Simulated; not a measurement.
Input and output for Ti(C5H4Me)2(NCO)2 (C14H14N2O2Ti).

```yaml
crystal:
  periodic: [false, false, false]
  atoms:
    - {symbol: Ti, position_ang: [0.040333, 0.268125, -0.131085]}
    - {symbol: C, position_ang: [0.304907, 0.459590, 2.283242]}
    - {symbol: C, position_ang: [1.657040, 0.600137, 2.909122]}
    - {symbol: C, position_ang: [-0.555929, 1.516553, 1.840867]}
    - {symbol: C, position_ang: [-1.736737, 0.948747, 1.299931]}
    - {symbol: C, position_ang: [-1.618774, -0.475813, 1.393583]}
    - {symbol: C, position_ang: [-0.374652, -0.764791, 2.014125]}
    - {symbol: H, position_ang: [2.358993, -0.157240, 2.508115]}
    - {symbol: H, position_ang: [1.597507, 0.456000, 4.008806]}
    - {symbol: H, position_ang: [2.089202, 1.601825, 2.725360]}
    - {symbol: H, position_ang: [-0.317720, 2.586033, 1.882182]}
    - {symbol: H, position_ang: [-2.588773, 1.502665, 0.889845]}
    - {symbol: H, position_ang: [-2.363709, -1.214618, 1.075877]}
    - {symbol: H, position_ang: [0.024637, -1.766173, 2.208606]}
    - {symbol: C, position_ang: [-0.891324, -0.951604, -2.010755]}
    - {symbol: C, position_ang: [-1.028037, -2.443128, -2.029783]}
    - {symbol: C, position_ang: [-1.861660, -0.016786, -1.551058]}
    - {symbol: C, position_ang: [-1.352343, 1.305995, -1.741975]}
    - {symbol: C, position_ang: [-0.077302, 1.189311, -2.364313]}
    - {symbol: C, position_ang: [0.219260, -0.187592, -2.505316]}
    - {symbol: H, position_ang: [-0.042885, -2.945753, -1.983023]}
    - {symbol: H, position_ang: [-1.524697, -2.772498, -2.967825]}
    - {symbol: H, position_ang: [-1.643416, -2.810244, -1.184458]}
    - {symbol: H, position_ang: [-2.842058, -0.274757, -1.134034]}
    - {symbol: H, position_ang: [-1.860277, 2.243378, -1.485877]}
    - {symbol: H, position_ang: [0.589528, 2.018531, -2.621157]}
    - {symbol: H, position_ang: [1.156191, -0.606381, -2.890579]}
    - {symbol: N, position_ang: [1.430310, 1.648783, -0.136092]}
    - {symbol: C, position_ang: [2.273748, 2.492523, 0.076240]}
    - {symbol: O, position_ang: [3.110785, 3.319289, 0.272819]}
    - {symbol: N, position_ang: [1.267599, -1.264408, -0.100117]}
    - {symbol: C, position_ang: [1.944866, -2.262286, -0.220653]}
    - {symbol: O, position_ang: [2.615387, -3.243402, -0.330620]}
basis:
  gaussian: {orbitals: "6-31G*"}
hamiltonian: {xc: {name: HF}}
correlation: {active_space: {window: {electrons: 2, orbitals: 1}}}
accuracy: high
scf: {omitted_lower_state_checks: [starts]}
```

```sh
$ dft run in.yaml --threads 2 --pin off --events-out ev --progress --plain --max-ram 22528MiB --backend cuda --devices 0, --max-vram 18GiB
```

Shortened log:

```
Functional definition: HF
8147 factors; integrals over basis functions are off by at most 8.1e-8 eV
mean field evaluation 1: about -44757.7674 eV, gradient 7.7e1 eV
mean field evaluation 2: about -44758.0667 eV, gradient 7.7e1 eV
mean field evaluation 4: about -44771.0849 eV, gradient 2.5e1 eV
mean field evaluation 8: about -44772.6138 eV, gradient 5.7e-1 eV
mean field evaluation 16: about -44772.6214 eV, gradient 1.5e-7 eV
mean field -44772.62142722 eV, -1645.3634894775 hartree, gradient 1.6e-8 eV, S^2 0.000000; 0 other end points of the search recorded, 0 dependent functions left out
reference -44772.62142722 eV, -1645.3634894775 hartree; 75, 75 occupied and 259, 259 virtual orbitals, 8147 factors
state -44772.62142722 eV, -1645.3634894775 hartree
Total energy: -44772.62142722 eV, -1645.3634894775 hartree
Checks for a lower state left out: starts
```

It took 18 s on 2 threads of AMD EPYC 7R13 on a shared host and a share (18 GiB) of an NVIDIA H100 80GB HBM3, peak host memory 4.4 GiB.

The 6-31G sets use Cartesian d functions.
